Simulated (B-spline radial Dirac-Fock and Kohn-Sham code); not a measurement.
**Magnetic form factor of the 3d shell of Np⁷²⁺**

System: neptunium as Np⁷²⁺, configuration [Ar] 3d3.

The run's input, task.json:

```json
{"items": [{
  "Z": 93,
  "q": 72,
  "cfg": [[1, 0, 2], [2, 0, 2], [2, 1, 6], [3, 0, 2], [3, 1, 6], [3, 2, 3]],
  "A": 237,
  "rrms": 5.7436,
  "do": ["scatter"],
  "s": [0.0, 0.05, 0.1, 0.15, 0.2, 0.25, 0.3, 0.35, 0.4, 0.45, 0.5, 0.6, 0.7, 0.8, 0.9, 1.0, 1.1, 1.2, 1.4, 1.6, 1.8, 2.0, 2.5, 3.0, 3.5, 4.0, 5.0, 6.0],
  "pz": [0, 0.1, 0.2, 0.3, 0.4, 0.5, 0.6, 0.8, 1.0, 1.2, 1.4, 1.6, 1.8, 2.0, 2.5, 3.0, 4.0, 5.0, 7.0, 10.0, 15.0, 20.0, 30.0, 40.0, 60.0, 100.0],
  "hv_scatter": [1000, 2000, 5000, 8047.8, 10000, 20000, 200000, 1000000]
}]}
```

Launch: `python xray_run.py task.json out`

These are calculated numbers from a B-spline atomic structure program; the model is relativistic Hartree-Fock (Dirac-Fock) wave functions, averaged over the configuration. ⟨j_K⟩ is the integral of the 3d radial density with the spherical Bessel function j_K(4πsr), s = sin θ/λ.

```
s (Å⁻¹)    ⟨j0⟩    ⟨j2⟩    ⟨j4⟩
      0  1.0000  0.0000  0.0000
   0.05  0.9997  0.0001  0.0000
    0.1  0.9986  0.0005  0.0000
   0.15  0.9969  0.0012  0.0000
    0.2  0.9946  0.0022  0.0000
   0.25  0.9915  0.0034  0.0000
    0.3  0.9878  0.0049  0.0000
   0.35  0.9834  0.0066  0.0000
    0.4  0.9784  0.0086  0.0000
   0.45  0.9728  0.0108  0.0000
    0.5  0.9665  0.0133  0.0001
    0.6  0.9521  0.0190  0.0001
    0.7  0.9354  0.0255  0.0003
    0.8  0.9165  0.0328  0.0005
    0.9  0.8955  0.0408  0.0007
      1  0.8726  0.0495  0.0011
    1.1  0.8479  0.0587  0.0015
    1.2  0.8217  0.0683  0.0021
    1.4  0.7654  0.0886  0.0038
    1.6  0.7051  0.1093  0.0061
```

Radial moments of the shell: ⟨r²⟩ = 0.01849, ⟨r⁴⟩ = 0.0005704, ⟨r⁶⟩ = 2.642e-05 in powers of bohr.
